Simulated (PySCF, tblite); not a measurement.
C4H9BClN.
Cartesian coordinates in Å at the GFN2-xTB level; atoms count from 1:
```
atom  x, y, z in Å
C1     2.3907    0.1671    0.8908
B2     1.6059   -0.4930   -0.3198
Cl3    2.4748   -1.3603   -1.5642
N4     0.2287   -0.4416   -0.4686
C5    -0.7345    0.1812    0.3805
C6    -2.0897   -0.4413    0.5468
C7    -1.9405    0.8403   -0.2231
H8     2.1946   -0.3664    1.8197
H9     2.0913    1.2010    1.0498
H10    3.4660    0.1577    0.7358
H11   -0.1999   -0.8868   -1.2694
H12   -0.2781    0.6455    1.2432
H13   -2.3037   -1.3420   -0.0083
H14   -2.5555   -0.4088    1.5190
H15   -2.0552    0.8017   -1.2956
H16   -2.3027    1.7547    0.2194
```

Jobs on this species (16 atoms, 62 electrons) with PySCF (density fitting) and tblite. Hardware of each: an Arm Neoverse V1 with one thread, no GPU, on a shared host. Other jobs ran on the host; a repeat could differ by tens of per cent or more.

| level and settings | work | basis functions | SCF cycles | wall time |
| --- | --- | --- | --- | --- |
| B3LYP/def2-SVPD | 8 singlets by full TDDFT, 3 Tamm–Dancoff triplets, polarisability, density and orbital grids written | 219 | ? | ? |
| PBE0/pcSseg-1 | shieldings, ring-centre shieldings, charges and field gradients | 171 | ? | ? |
| GFN2-xTB | Hessian by finite differences | – | – | – |
| GFN2-xTB | L-BFGS relaxation | – | – | – |

Fill in the missing figures.

- B3LYP/def2-SVPD; 8 singlets by full TDDFT, 3 Tamm–Dancoff triplets, polarisability, density and orbital grids written: 51 s, 13 SCF cycles
- PBE0/pcSseg-1; shieldings, ring-centre shieldings, charges and field gradients: 27 s, 14 SCF cycles
